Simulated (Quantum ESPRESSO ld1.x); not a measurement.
Q: Cf+, configuration [Rn] 5f10 6d1 (not the ground configuration). Calculated with ld1.x of Quantum ESPRESSO 7.5: scalar-relativistic Kohn-Sham, LDA (Slater exchange, Perdew-Wang correlation), spin-polarised, spherical densities, point nucleus; open shells are filled with parallel spins first. Some entries of the table are withheld. Estimate them.

| orbital | occ. | eigenvalue (hartree) | <1/r> (bohr^-1) | r(max) (bohr) |
|---|---|---|---|---|
| 1s down | 1 | -4988.45 | 138.9 | 0.007190 |
| 1s up | 1 | -4988.45 | 138.9 | 0.007190 |
| 2s up | 1 | -956.176 | 32.73 | 0.04364 |
| 2s down | 1 | -956.174 | 32.73 | 0.04364 |
| 2p up | 3 | -774.200 | 26.20 | 0.03807 |
| 2p down | 3 | -774.198 | 26.20 | 0.03807 |
| 3s up | 1 | -246.336 | 11.97 | 0.1241 |
| 3s down | 1 | -246.318 | 11.97 | 0.1241 |
| 3p up | 3 | -196.628 | 10.16 | 0.1287 |
| 3p down | 3 | -196.609 | 10.16 | 0.1287 |
| 3d up | 5 | -157.944 | 9.353 | 0.1055 |
| 3d down | 5 | -157.928 | 9.354 | 0.1055 |
| 4s up | 1 | -65.1250 | 5.242 | 0.2755 |
| 4s down | 1 | -65.1114 | 5.242 | 0.2755 |
| 4p up | 3 | -48.9494 | 4.518 | 0.2980 |
| 4p down | 3 | -48.9368 | 4.518 | 0.2980 |
| 4d up | 5 | -34.2356 | 4.078 | 0.3004 |
| 4d down | 5 | -34.2216 | 4.078 | 0.3005 |
| 4f up | 7 | -19.1562 | 3.741 | 0.2574 |
| 4f down | 7 | -19.1369 | 3.741 | 0.2575 |
| 5s up | 1 | -15.0290 | 2.416 | 0.5627 |
| 5s down | 1 | -14.9714 | 2.420 | 0.5623 |
| 5p up | 3 | -9.87087 | 2.056 | 0.6297 |
| 5p down | 3 | -9.79977 | 2.060 | 0.6290 |
| 5d up | 5 | -4.88823 | 1.722 | 0.7042 |
| 5d down | 5 | -4.80685 | 1.725 | 0.7032 |
| 6s up | 1 | -2.31833 | 1.022 | 1.183 |
| 6s down | 1 | -2.24191 | 1.017 | 1.185 |
| 6p up | 3 | -1.12949 | (1) | 1.443 |
| 6p down | 3 | -1.06848 | (2) | 1.449 |
| 5f up | 7 | -0.39624 | 1.138 | 0.8723 |
| 5f down | 3 | -0.31661 | 1.125 | 0.8718 |
| 6d up | 1 | -0.23770 | 0.4215 | (3) |
| 6d down | 0 | -0.20280 | 0.4020 | (4) |

A: 
(1) 6p up <1/r> (bohr^-1): 0.7815
(2) 6p down <1/r> (bohr^-1): 0.7740
(3) 6d up r(max) (bohr): 2.286
(4) 6d down r(max) (bohr): 2.349

Run time: the calculation behind this took 0.95 s (wall time) on one thread (processor not recorded).
